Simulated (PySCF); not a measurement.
Field gradients from PBE0/pcSseg-1 densities (PySCF, non-relativistic) at GFN2-xTB geometries, isolated species, one conformer each; χzz is the principal value of largest magnitude, with Q(14N) = 0.02044 b, Q(17O) = −0.0256 b, Q(33S) = −0.0678 b. Where η is near 1, a small change in the tensor can flip the sign of χzz. GFN2-xTB bond lengths can be off by several hundredths of an ångström, more for odd bonds, and the gradients follow them. These gradients aren't converged with respect to the basis.

Problem. These 14N couplings (χzz in MHz, η) are listed in rising order: (-5.503, 0.12); (-5.013, 0.80); (-4.753, 0.05); (-4.533, 0.12); (-2.147, 0.22); (2.793, 0.53). Assign them to: the amide nitrogen of `C=C(C)C#CC(=O)NC`; the C=N nitrogen of `C=N[SiH2]C1CC1`; N3 (pyridine-type nitrogen) in `[SiH3:1][c:2]1[n:3][n:4][cH:5][o:6]1`; N5 (pyrrole-type nitrogen) in `[CH3:1][S:2][c:3]1[n:4][n:5]([SiH:6]([CH3:7])[CH3:8])[cH:9][p:10]1`; N8 (ring nitrogen) in `[CH3:1][S:2][CH2:3][c:4]1[cH:5][nH+:6][cH:7][nH:8]1`; the amide nitrogen of `C#C/C=C(\C)CNC=O`.

Solution. -5.503 MHz, η 0.12: N3 (pyridine-type nitrogen) in `[SiH3:1][c:2]1[n:3][n:4][cH:5][o:6]1`; -5.013 MHz, η 0.80: the C=N nitrogen of `C=N[SiH2]C1CC1`; -4.753 MHz, η 0.05: the amide nitrogen of `C=C(C)C#CC(=O)NC`; -4.533 MHz, η 0.12: the amide nitrogen of `C#C/C=C(\C)CNC=O`; -2.147 MHz, η 0.22: N8 (ring nitrogen) in `[CH3:1][S:2][CH2:3][c:4]1[cH:5][nH+:6][cH:7][nH:8]1`; 2.793 MHz, η 0.53: N5 (pyrrole-type nitrogen) in `[CH3:1][S:2][c:3]1[n:4][n:5]([SiH:6]([CH3:7])[CH3:8])[cH:9][p:10]1`.

Problem. Rank these 17O sites by the size of the quadrupole coupling, smallest first.
A. The furan-type oxygen of `[SiH3]c1nnco1`
B. The amide oxygen of `C#C/C=C(\C)CNC=O`
C. The cyclic ether oxygen of `FC[C@@H]1C=C(Cl)[C@@H](CF)O1`
D. O8 (carbonyl oxygen) in `[CH2:1]=[CH:2][C@@H:3]1[CH2:4][Si@H:5]([C:6]([NH2:7])=[O:8])[O:9]1`
E. The alcohol oxygen of `[H]/N=C\C#CCC(=C)CO`
F. O9 (furan-type oxygen) in `[OH:1][C@H:2]([CH2:3][SiH3:4])[c:5]1[n:6][cH:7][cH:8][o:9]1`

Solution. A (7.889 MHz), F (8.280 MHz), B (9.424 MHz), D (9.805 MHz), E (11.77 MHz), C (12.27 MHz).

Problem. Rank these 33S sites by the size of the quadrupole coupling, smallest first.
A. The sulfide sulfur of `CSCc1c[nH+]c[nH]1`
B. The ring sulfur of `[H]/N=C\c1ncsn1`
C. The sulfide sulfur of `CSc1nn([SiH](C)C)cp1`

Solution. B (33.62 MHz), C (43.97 MHz), A (51.74 MHz).

All sites together:

| nucleus | site | Vzz (au) | η | χzz (MHz) |
| --- | --- | --- | --- | --- |
| 14N | the amide nitrogen of C=C(C)C#CC(=O)NC | -0.990 | 0.05 | -4.753 |
| 14N | the C=N nitrogen of C=N[SiH2]C1CC1 | -1.044 | 0.80 | -5.013 |
| 14N | N3 (pyridine-type nitrogen) in [SiH3:1][c:2]1[n:3][n:4][cH:5][o:6]1 | -1.146 | 0.12 | -5.503 |
| 14N | N5 (pyrrole-type nitrogen) in [CH3:1][S:2][c:3]1[n:4][n:5]([SiH:6]([CH3:7])[CH3:8])[cH:9][p:10]1 | 0.582 | 0.53 | 2.793 |
| 14N | N8 (ring nitrogen) in [CH3:1][S:2][CH2:3][c:4]1[cH:5][nH+:6][cH:7][nH:8]1 | -0.447 | 0.22 | -2.147 |
| 14N | the amide nitrogen of C#C/C=C(\C)CNC=O | -0.944 | 0.12 | -4.533 |
| 17O | the amide oxygen of C#C/C=C(\C)CNC=O | -1.567 | 0.05 | 9.424 |
| 17O | O9 (furan-type oxygen) in [OH:1][C@H:2]([CH2:3][SiH3:4])[c:5]1[n:6][cH:7][cH:8][o:9]1 | 1.376 | 0.02 | -8.280 |
| 17O | the alcohol oxygen of [H]/N=C\C#CCC(=C)CO | -1.957 | 0.93 | 11.77 |
| 17O | the furan-type oxygen of [SiH3]c1nnco1 | 1.312 | 0.11 | -7.889 |
| 17O | O8 (carbonyl oxygen) in [CH2:1]=[CH:2][C@@H:3]1[CH2:4][Si@H:5]([C:6]([NH2:7])=[O:8])[O:9]1 | -1.630 | 0.11 | 9.805 |
| 17O | the cyclic ether oxygen of FC[C@@H]1C=C(Cl)[C@@H](CF)O1 | 2.040 | 0.98 | -12.27 |
| 33S | the ring sulfur of [H]/N=C\c1ncsn1 | 2.110 | 0.39 | -33.62 |
| 33S | the sulfide sulfur of CSCc1c[nH+]c[nH]1 | -3.248 | 0.64 | 51.74 |
| 33S | the sulfide sulfur of CSc1nn([SiH](C)C)cp1 | -2.760 | 0.78 | 43.97 |

Cost: 11 timed runs behind this (PBE0/pcSseg-1 NMR shielding; inputs of 10 to 21 atoms) took 11 s to 1.7 min of wall time each (median 32 s), on one thread of various AMD EPYC, Arm Neoverse and Intel Xeon processors (where recorded). Some hosts were shared with other jobs, which can slow a run.
